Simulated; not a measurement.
Sb XXXV, configuration [Ne] 3s1 3p5 4s1 (not the ground configuration).

Method: scalar-relativistic Kohn-Sham, exchange-only LDA, spin-polarised, spherical densities, point nucleus; open shells are filled with parallel spins first (spin-orbit coupling, left out, can overturn this in heavy ions); computed with a radial shooting solver on a logarithmic mesh with Libxc functionals.

Energy parts (eV):
| part | energy |
|---|---|
| total | -150496.928 |
| kinetic | 158459.325 |
| electron-nucleus | -329499.648 |
| Hartree | 23250.020 |
| exchange | -2706.626 |

Orbitals (lengths in bohr, moments of r in powers of bohr; r(max) is where P^2 peaks):
| orbital | occ. | eigenvalue (eV) | r(max) |
|---|---|---|---|
| 1s up | 1 | -32162.70 | 0.01837 |
| 1s down | 1 | -32156.67 | 0.01837 |
| 2s up | 1 | -6438.840 | 0.1033 |
| 2s down | 1 | -6433.580 | 0.1033 |
| 2p up | 3 | -5985.739 | 0.08260 |
| 2p down | 3 | -5980.231 | 0.08262 |
| 3s up | 1 | -2425.828 | 0.2814 |
| 3s down | 0 | -2410.961 | 0.2814 |
| 3p up | 3 | -2282.857 | 0.2711 |
| 3p down | 2 | -2268.135 | 0.2711 |
| 3d up | 0 | -2105.853 | 0.2166 |
| 3d down | 0 | -2093.008 | 0.2159 |
| 4s up | 1 | -1248.744 | 0.5695 |
| 4s down | 0 | -1234.043 | 0.5693 |
| 4p up | 0 | -1190.470 | 0.5698 |
| 4p down | 0 | -1175.999 | 0.5695 |
| 4f up | 0 | -1065.041 | 0.4272 |
| 4f down | 0 | -1050.366 | 0.4272 |
| 5s up | 0 | -757.4537 | 0.9671 |
| 5s down | 0 | -749.5113 | 0.9725 |

The highest occupied level is 4s up at -1248.7 eV. The configuration is held as typed, so some empty levels lie below it. The density falls to 0.001 e/bohr^3 at r = 1.18 bohr. Spin moment in Bohr magnetons: 3.

Timing: the calculation behind this took 0.14 s on one thread (processor not recorded).
